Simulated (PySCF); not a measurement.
Compounds:
1. `Fc1c(F)c(F)c(F)c(F)c1F`, C$_{6}$F$_{6}$
2. SMILES [SiH3]c1cpc(Cl)cc1[SiH3], C$_{5}$H$_{8}$ClPSi$_{2}$
3. SMILES C[C@@H](F)C(N)=O, C$_{3}$H$_{6}$FNO
4. `InChI=1S/C5H5F3/c1-4(2-3-4)5(6,7)8/h2-3H,1H3`
5. SMILES Cc1n[nH]c(C=O)c1C, C$_{6}$H$_{8}$N$_{2}$O
6. `CO[C@@H]([C@H](F)C(=O)Cl)C(F)(F)F`, C$_{5}$H$_{5}$ClF$_{4}$O$_{2}$

[PySCF 2.14.0 with density-fitted response routines: σ from GIAO-PBE0/pcSseg-1; geometry from GFN2-xTB; one conformer; no solvent model; equivalent nuclei averaged; non-relativistic]

Referencing at the same level of theory: 1H (σref 31.72), 13C (σref 186.93) against TMS. Acid and N–H amide carbonyl carbons lie up to 10 ppm further downfield in solution (hydrogen bonding). Shifts are as computed. Against solution values, carbons near 30 ppm lie about +3 ppm off and those near 130 ppm about +5 ppm; carbons on Cl a further +6 ppm. Of 1211 compounds with measured shifts, 218 miss one by over three times the rms of a fit or turn the order of signals round; such compounds aren't used in these exercises. Groups on amide-type nitrogens are kept apart (slow C–N rotation). Carbons bonded to Cl come out too deshielded. OH and NH positions are gas-phase values without hydrogen bonding to other molecules.

(1) Which show a 1H signal between 6.5 and 9 ppm from a carbon-bound hydrogen?

(2) Which show a 1H signal between 4.5 and 6.5 ppm from a carbon-bound hydrogen?

(3) Which show a 1H signal between 3 and 4.5 ppm from a carbon-bound hydrogen?

(4) Which give exactly 6 13C signals?

Results:

(1) 2 (8.34: hydrogen on an aromatic CH); 4 (7.30: hydrogen on an alkene CH).

(2) 3 (5.04: hydrogen on an sp3 CH bonded to F, α to a carbonyl); 6 (5.26: hydrogen on an sp3 CH bonded to F, α to a carbonyl).

(3) 6 (3.93, 3.71: hydrogen on an sp3 CH bonded to O, hydrogen on a methyl carbon bonded to O).

(4) 5 (δ 182.2, 151.9, 143.0, 127.3, 14.1, 9.0).

Time and hardware: 6 timed runs behind this (PBE0/pcSseg-1 NMR shielding; inputs of 12 to 17 atoms) took 18 s to 2.5 min of wall time each (median 38 s), on one thread of Arm Neoverse V2 or Intel Xeon Platinum 8488C (where recorded). Some hosts were shared with other jobs.
